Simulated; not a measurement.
Ts, configuration [Rn] 5f14 6d10 7s1.5 7p5.5 (fractional occupations, a model configuration).

All-electron calculation, Dirac Kohn-Sham, BLYP, spin-unpolarised, spherical densities, finite nucleus; open shells are shared between the two j in proportion to 2j + 1; Fermi nuclear charge, rms radius 6.13 fm (estimated from 0.836 A^(1/3) + 0.57 fm). Program: a radial shooting solver on a logarithmic mesh with Libxc functionals.

Energy parts (hartree):
total: -53528.3392
kinetic: 80801.9110
electron-nucleus: -152269.3923
Hartree: 18712.1640
exchange-correlation: -773.0219

Orbitals (lengths in bohr, moments of r in powers of bohr; r(max) is where P^2 peaks):
orbital	occ.	eigenvalue (hartree)	r(max)
1s1/2	2	-7945.794	0.004635
2s1/2	2	-1651.700	0.03164
2p1/2	2	-1618.403	0.01977
2p3/2	4	-1102.839	0.03280
3s1/2	2	-447.5663	0.09198
3p1/2	2	-429.4482	0.08293
3p3/2	4	-303.8047	0.1080
3d3/2	4	-273.6338	0.08126
3d5/2	6	-253.5003	0.08720
4s1/2	2	-131.0822	0.2042
4p1/2	2	-121.7789	0.1978
4p3/2	4	-85.44474	0.2432
4d3/2	4	-70.61228	0.2292
4d5/2	6	-65.06124	0.2404
4f5/2	6	-45.66844	0.1952
4f7/2	8	-44.01147	0.1999
5s1/2	2	-35.85032	0.4047
5p1/2	2	-31.52524	0.4061
5p3/2	4	-20.77200	0.4896
5d3/2	4	-14.38085	0.5022
5d5/2	6	-12.91329	0.5246
5f5/2	6	-5.26181	0.5516
5f7/2	8	-4.92557	0.5631
6s1/2	2	-7.49048	0.7867
6p1/2	2	-5.81243	0.8167
6p3/2	4	-3.29792	1.003
6d3/2	4	-1.27767	1.148
6d5/2	6	-1.04676	1.212
7s1/2	1.5	-0.89740	1.682
7p1/2	1.83333	-0.47356	1.884
7p3/2	3.66667	-0.18202	2.552

The highest occupied level is 7p3/2 at -4.953 eV. The electron density at the nucleus is 5.552e+07 e/bohr^3.

Cost: the run behind this took 0.17 s on one thread (processor not recorded).
